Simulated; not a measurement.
One change: `[CH3][GaH][F]` becomes `[CH3][Ga]([F])[SH]`.

PBE0-D4/def2-TZVP geometries, multiplicity 1. Each molecule was computed in one conformer, which needn't be the lowest.

Scalar relativity is left out up to krypton.

| property | `[CH3][GaH][F]` |
| --- | --- |
| size of the dipole moment (B3LYP/def2-TZVPP) / D | 2.66 |
| HOMO energy (PBE0/def2-TZVPP) / eV | -8.44 |
| HOMO–LUMO gap (PBE0/def2-TZVPP) / eV | 7.32 |
| HOMO–LUMO gap (B3LYP/def2-TZVPP) / eV | 6.80 |
| HOMO energy (ωB97M-V/def2-TZVPP) / eV | -10.66 |
| size of the dipole moment (PBE/def2-TZVPP) / D | 2.53 |

Task: What does the change do to each property? (Estimate.)

Result: the program gave:
```csv
property,`[CH3][Ga]([F])[SH]`,shift
size of the dipole moment (B3LYP/def2-TZVPP) / D,3.37,0.71
HOMO energy (PBE0/def2-TZVPP) / eV,-7.87,0.57
HOMO–LUMO gap (PBE0/def2-TZVPP) / eV,7.16,-0.16
HOMO–LUMO gap (B3LYP/def2-TZVPP) / eV,6.63,-0.17
HOMO energy (ωB97M-V/def2-TZVPP) / eV,-10.07,0.59
size of the dipole moment (PBE/def2-TZVPP) / D,3.27,0.74
```

With PBE0 the HOMO rises by 0.57 eV and the LUMO rises by 0.40 eV, so the gap narrows by about 0.17 eV. PBE moves the HOMO by 0.44 eV and ωB97M-V by 0.59 eV. Dipoles are sizes alone; their direction can turn.

B3LYP here is the variant with VWN-RPA as its local correlation; programs differ in this.

Positive LUMOs are unbound, so they and the gaps depend on the basis.

Wall-clock times of runs on species here (7 to 8 atoms): PBE0-D4/def2-TZVPP single point (2 runs), 1.3 to 2.4 s each; B97M-V/def2-TZVPP single point (2 runs), 4.7 to 8 s each; PBE0-D4/def2-TZVP relaxation (2 runs), 11 to 90 s each; PBE0-D4/def2-TZVP vibrational analysis (2 runs), 39 to 93 s each. They ran on 4 threads of Arm Neoverse V1 (where recorded). Some hosts were shared with other jobs. The program was a development build.
